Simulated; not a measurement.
H3B3Cl2N3, charge +1, singlet, at a GFN2-xTB geometry (a state made from the parent by changing its charge); CCSD(T)/STO-3G.

Input for the program:
Input:
```yaml
crystal:
  periodic: [false, false, false]
  atoms:
    - {symbol: Cl, position_ang: [-2.73072671, 0.82234927, 0.34660235]}
    - {symbol: B, position_ang: [-1.27096731, 0.05406610, 0.02701600]}
    - {symbol: N, position_ang: [-1.29475643, -1.33089952, -0.53880789]}
    - {symbol: B, position_ang: [-0.05552587, -1.78948111, -0.73099154]}
    - {symbol: N, position_ang: [1.21020199, -1.39411078, -0.57434133]}
    - {symbol: B, position_ang: [1.27233114, -0.01011264, -0.00906130]}
    - {symbol: Cl, position_ang: [2.77744721, 0.68335351, 0.26846757]}
    - {symbol: N, position_ang: [0.01900471, 0.61248138, 0.25019471]}
    - {symbol: H, position_ang: [-2.19207396, -1.76248352, -0.71168277]}
    - {symbol: H, position_ang: [2.07935311, -1.87027065, -0.77227399]}
    - {symbol: H, position_ang: [0.04813061, 1.55114757, 0.63363382]}
basis:
  gaussian:
    orbitals: STO-3G
total_charge: 1
magnetization: {spin_polarized: false}
correlation: {method: ccsd_t, electrons: outside_noble_gas}
accuracy: high
```

Question: Predict the main parts of the log of this run.

Answer: 
```
Functional definition: HF
1127 factors; integrals over basis functions are off by at most 3.8e-8 eV
mean field evaluation 1: about -31163.7991 eV, gradient 3.1e1 eV
mean field evaluation 2: about -31163.9920 eV, gradient 3.1e1 eV
mean field evaluation 4: about -31167.5951 eV, gradient 1.9e0 eV
mean field evaluation 8: about -31167.6091 eV, gradient 5.3e-2 eV
mean field evaluation 16: about -31167.1851 eV, gradient 8.1e0 eV
mean field -31167.60910437 eV, -1145.3885084213 hartree, gradient 1.3e-8 eV, S^2 0.000000; 0 other end points of the search recorded, 0 dependent functions left out
16 core orbitals not correlated
reference -31167.60910437 eV, -1145.3885084213 hartree; 20, 20 occupied and 15, 15 virtual orbitals, 1127 factors
second order -7.79928809 eV of doubles, -0.00000000 eV of singles
cycle   1  -8.41429556 eV  change   -6.2e-1 eV  update   1.3e-1
cycle   2  -8.94324720 eV  change   -5.3e-1 eV  update   4.1e-2
cycle   3  -9.07305406 eV  change   -1.3e-1 eV  update   2.1e-2
cycle   4  -9.08063685 eV  change   -7.6e-3 eV  update   6.0e-3
cycle   5  -9.07796096 eV  change    2.7e-3 eV  update   2.8e-3
cycle   6  -9.07722866 eV  change    7.3e-4 eV  update   1.0e-3
cycle   7  -9.07724905 eV  change   -2.0e-5 eV  update   3.6e-4
cycle   8  -9.07734229 eV  change   -9.3e-5 eV  update   1.1e-4
cycle   9  -9.07740175 eV  change   -5.9e-5 eV  update   3.9e-5
cycle  10  -9.07741727 eV  change   -1.6e-5 eV  update   1.1e-5
cycle  11  -9.07741643 eV  change    8.5e-7 eV  update   4.1e-6
cycle  12  -9.07741617 eV  change    2.6e-7 eV  update   1.6e-6
cycle  13  -9.07741513 eV  change    1.0e-6 eV  update   5.5e-7
cycle  14  -9.07741538 eV  change   -2.5e-7 eV  update   2.1e-7
cycle  15  -9.07741559 eV  change   -2.1e-7 eV  update   8.7e-8
cycle  16  -9.07741566 eV  change   -6.6e-8 eV  update   4.4e-8
cycle  17  -9.07741464 eV  change    1.0e-6 eV  update   1.2e-7
cycle  18  -9.07741453 eV  change    1.1e-7 eV  update   3.5e-8
cycle  19  -9.07741446 eV  change    6.4e-8 eV  update   1.4e-8
cycle  20  -9.07741445 eV  change    1.1e-8 eV  update   5.3e-9
cycle  21  -9.07741445 eV  change   -1.1e-9 eV  update   2.2e-9
perturbative correction -0.36406077 eV, -0.0133789866 hartree
Total energy: -31177.05057959 eV, -1145.7354762362 hartree
```
